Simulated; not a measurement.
Values are calculated unless marked as measured or tabulated.
Cf II, 97 electrons, occupied as [Rn] 5f8 7s1 7p2 (not the ground configuration).

Code: a radial shooting solver on a logarithmic mesh with Libxc functionals. Model: scalar-relativistic Kohn-Sham, PBEsol, spin-polarised, spherical densities, point nucleus; open shells are filled with parallel spins first (spin-orbit coupling, left out, can overturn this in heavy ions).

Energy parts (eV):
| part | energy |
|---|---|
| total | -896266.86 |
| kinetic | 1088577.49 |
| electron-nucleus | -2298929.46 |
| Hartree | 328285.47 |
| exchange-correlation | -14200.35 |

Orbitals (lengths in bohr, moments of r in powers of bohr; <r^-3> diverges for s and p1/2; r(max) is where P^2 peaks):
| orbital | occ. | eigenvalue (eV) | r(max) | <r^4> | <1/r> | <r^-3> |
|---|---|---|---|---|---|---|
| 1s up | 1 | -135816.1 | 0.007186 | 1.379e-07 | 139.0 | - |
| 1s down | 1 | -135816.1 | 0.007186 | 1.379e-07 | 139.0 | - |
| 2s up | 1 | -26046.59 | 0.04362 | 0.00001829 | 32.75 | - |
| 2s down | 1 | -26046.53 | 0.04362 | 0.00001829 | 32.75 | - |
| 2p up | 3 | -21086.36 | 0.03807 | 0.00001795 | 26.20 | 62510 |
| 2p down | 3 | -21086.31 | 0.03807 | 0.00001795 | 26.20 | 62510 |
| 3s up | 1 | -6724.392 | 0.1241 | 0.0006442 | 11.97 | - |
| 3s down | 1 | -6723.542 | 0.1241 | 0.0006441 | 11.98 | - |
| 3p up | 3 | -5369.406 | 0.1286 | 0.0008129 | 10.16 | 15550 |
| 3p down | 3 | -5368.507 | 0.1286 | 0.0008128 | 10.16 | 15550 |
| 3d up | 5 | -4315.985 | 0.1055 | 0.0006334 | 9.353 | 1622 |
| 3d down | 5 | -4315.266 | 0.1055 | 0.0006333 | 9.354 | 1622 |
| 4s up | 1 | -1791.722 | 0.2754 | 0.01261 | 5.243 | - |
| 4s down | 1 | -1791.137 | 0.2754 | 0.01261 | 5.242 | - |
| 4p up | 3 | -1350.789 | 0.2979 | 0.01820 | 4.519 | 4229 |
| 4p down | 3 | -1350.278 | 0.2979 | 0.01818 | 4.519 | 4228 |
| 4d up | 5 | -949.9184 | 0.3004 | 0.02244 | 4.079 | 407.1 |
| 4d down | 5 | -949.3483 | 0.3004 | 0.02240 | 4.079 | 407.1 |
| 4f up | 7 | -539.4116 | 0.2575 | 0.02339 | 3.741 | 93.37 |
| 4f down | 7 | -538.5586 | 0.2576 | 0.02331 | 3.742 | 93.37 |
| 5s up | 1 | -427.3639 | 0.5630 | 0.2094 | 2.413 | - |
| 5s down | 1 | -424.7301 | 0.5623 | 0.2076 | 2.420 | - |
| 5p up | 3 | -287.0849 | 0.6298 | 0.3531 | 2.055 | 1074 |
| 5p down | 3 | -283.7580 | 0.6286 | 0.3500 | 2.062 | 1083 |
| 5d up | 5 | -151.1684 | 0.7036 | 0.6771 | 1.727 | 86.73 |
| 5d down | 5 | -147.3017 | 0.7016 | 0.6743 | 1.733 | 87.52 |
| 6s up | 1 | -77.9384 | 1.171 | 4.565 | 1.049 | - |
| 6s down | 1 | -74.4589 | 1.176 | 4.728 | 1.038 | - |
| 6p up | 3 | -43.1971 | 1.403 | 11.09 | 0.8299 | 184.6 |
| 6p down | 3 | -40.5677 | 1.415 | 11.55 | 0.8176 | 176.9 |
| 5f up | 7 | -26.7653 | 0.8587 | 3.821 | 1.212 | 10.91 |
| 5f down | 1 | -22.9196 | 0.8570 | 4.220 | 1.200 | 10.75 |
| 7s up | 1 | -14.6735 | 2.814 | 167.0 | 0.4026 | - |
| 7s down | 0 | -12.5037 | 2.804 | 158.4 | 0.4095 | - |
| 7p up | 2 | -8.5892 | 3.645 | 468.2 | 0.3079 | 23.29 |

The highest occupied level is 7p up at -8.589 eV. The configuration is held as typed, so some empty levels lie below it. The density falls to 0.001 e/bohr^3 at r = 5.29 bohr. Summed over all electrons, <r^2> = 92.98 bohr^2, which gives a Langevin (diamagnetic) susceptibility term of -73.6 x 10^-6 cm^3/mol.

Run on one thread of a shared host, so times are rough (Arm Neoverse V2): 0.4 s of CPU time, 0.4 s wall, 15 iterations on 2686 mesh points.
